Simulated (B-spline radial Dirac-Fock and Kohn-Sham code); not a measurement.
# Total conversion coefficients of Ds against transition energy

Level of theory: a Dirac-Hartree-Slater potential of the neutral atom with a Latter tail (no hole, which puts coefficients of high multipoles low close above an edge), finite nucleus with surface currents; a radial finite-basis atomic code. Subshells within 1 keV of threshold and pair formation are left out.

```csv
energy (keV),E1,E2,E3,M1,M2,M3
20,3.25,44700,7.84e+06,977,230000,7.93e+07
32.1,2.14,8690,590000,241,40800,8.51e+06
33.7,1.87,6840,438000,209,32200,6.17e+06
39.8,1.98,5210,238000,483,26900,2.19e+06
50,1.13,1740,64700,246,9350,508000
55.6,0.872,1050,35500,180,5750,260000
60.2,0.716,720,22700,143,4000,158000
86.5,0.292,132,3040,49.3,796,17300
100,0.205,67.5,1380,32.3,425,7370
158,0.0679,8.72,124,8.62,63.0,569
159,0.0669,8.48,120,8.47,61.4,550
200,0.133,3.27,37.5,16.9,50.2,184
254,0.0824,1.30,11.8,8.61,22.5,65.4
261,0.0782,1.17,10.4,7.98,20.5,58.5
433,0.0305,0.228,1.21,1.93,4.11,8.54
486,0.0249,0.167,0.787,1.40,2.90,5.72
500,0.0237,0.155,0.711,1.30,2.66,5.19
502,0.0235,0.153,0.701,1.28,2.63,5.12
505,0.0233,0.151,0.687,1.26,2.59,5.02
943,0.00834,0.0375,0.107,0.223,0.439,0.703
1000,0.00760,0.0334,0.0928,0.189,0.375,0.593
1240,0.00541,0.0221,0.0560,0.104,0.212,0.323
1450,0.00423,0.0165,0.0396,0.0665,0.141,0.211
1700,0.00329,0.0122,0.0283,0.0421,0.0936,0.138
2000,0.00255,0.00903,0.0202,0.0263,0.0620,0.0910
```

Question: How fast do they fall between 1450 and 2000 keV?

Answer: As powers of the energy: E1 E^-1.58, E2 E^-1.87, E3 E^-2.10, M1 E^-2.89, M2 E^-2.55, M3 E^-2.62.

Values without a named source are computed, but for edge energies of neutral atoms, which are taken from tables.
